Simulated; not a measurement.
Input (CCSD(T)/aug-cc-pV(D+d)Z):
A basis named .json is the Basis Set Exchange file of that set.

Input:
```yaml
crystal:
  periodic: [false, false, false]
  atoms:
    - {symbol: Si, position_ang: [-0.00000000, -0.00000000, -1.23570419]}
    - {symbol: C, position_ang: [0.00000000, 0.00000000, 0.57438802]}
    - {symbol: O, position_ang: [0.00000000, 0.00000000, 1.73169132]}
basis:
  gaussian:
    orbitals: aug-cc-pV_D+d_Z.json
magnetization: {spin_polarized: true, initial_magnetization: 2}
correlation: {method: ccsd_t, electrons: outside_noble_gas}
output: {forces: true}
```

Output:

```
Functional definition: HF
integrals: 0.11 GiB planned
807 factors; integrals over basis functions are off by at most 8.4e-4 eV
mean field: 0.19 GiB planned
mean field evaluation 1: about -10925.9259 eV, gradient 2.1e1 eV
mean field evaluation 2: about -10925.9279 eV, gradient 2.1e1 eV
mean field evaluation 4: about -10928.6269 eV, gradient 3.3e0 eV
mean field evaluation 8: about -10928.7991 eV, gradient 1.1e-1 eV
mean field evaluation 16: about -10928.6247 eV, gradient 3.3e0 eV
mean field evaluation 32: about -10925.9841 eV, gradient 1.1e0 eV
mean field evaluation 64: about -10925.9186 eV, gradient 7.9e-4 eV
mean field evaluation 96: about -10925.9157 eV, gradient 2.2e-1 eV
mean field evaluation 128: about -10925.6123 eV, gradient 2.9e-1 eV
mean field evaluation 160: about -10925.9186 eV, gradient 5.1e-6 eV
mean field evaluation 192: about -10928.7457 eV, gradient 8.8e-1 eV
mean field evaluation 224: about -10919.0679 eV, gradient 1.1e1 eV
mean field evaluation 256: about -10928.7995 eV, gradient 4.1e-4 eV
mean field evaluation 288: about -10928.7995 eV, gradient 2.4e-2 eV
mean field evaluation 320: about -10922.9299 eV, gradient 7.5e0 eV
mean field -10928.79949700 eV, -401.6259737082 hartree, gradient 1.5e-6 eV, S^2 2.060931; 4 other end points of the search recorded, 0 dependent functions left out
determinant -10928.79949700 eV, -401.6259737082 hartree, with singles and doubles -10939.41606571 eV, -402.0161254123 hartree
determinant -10925.91863235 eV, -401.5201038852 hartree, with singles and doubles -10936.14726203 eV, -401.8959990929 hartree
determinant -10925.62256924 eV, -401.5092237665 hartree, with singles and doubles -10935.95264541 eV, -401.8888470639 hartree
7 core orbitals not correlated
reference -10928.79949700 eV, -401.6259737082 hartree; 8, 6 occupied and 63, 65 virtual orbitals, 807 factors
densities: 0.53 GiB planned
second order -10.09791601 eV of doubles, -0.00000000 eV of singles
coupled cluster: 0.38 GiB planned
cycle   1  -10.59376982 eV  change   -3.3e-1 eV  update   2.4e-2
cycle   2  -10.61627905 eV  change   -2.3e-2 eV  update   6.4e-3
cycle   3  -10.61682114 eV  change   -5.4e-4 eV  update   3.0e-3
cycle   4  -10.61833111 eV  change   -1.5e-3 eV  update   1.0e-3
cycle   5  -10.61834577 eV  change   -1.5e-5 eV  update   4.0e-4
cycle   6  -10.61869341 eV  change   -3.5e-4 eV  update   2.0e-4
cycle   7  -10.61865981 eV  change    3.4e-5 eV  update   7.1e-5
cycle   8  -10.61870420 eV  change   -4.4e-5 eV  update   3.0e-5
cycle   9  -10.61869099 eV  change    1.3e-5 eV  update   1.1e-5
cycle  10  -10.61868646 eV  change    4.5e-6 eV  update   4.7e-6
cycle  11  -10.61868600 eV  change    4.6e-7 eV  update   2.1e-6
cycle  12  -10.61868517 eV  change    8.4e-7 eV  update   8.7e-7
perturbative correction -0.49306186 eV, -0.0181196890 hartree
the calculation of the forces begins
Total energy: -10939.91124402 eV, -402.0343228795 hartree
Atom 0 at    -0.000000    -0.000000    -1.235704 Å, force     0.000000    -0.000000    -0.795199 eV/Å
Atom 1 at     0.000000     0.000000     0.574388 Å, force    -0.000000    -0.000000    -0.768231 eV/Å
Atom 2 at     0.000000     0.000000     1.731691 Å, force     0.000000     0.000000     1.563430 eV/Å
Dipole moment:    -0.000000     0.000000    -0.060920 e Å
```
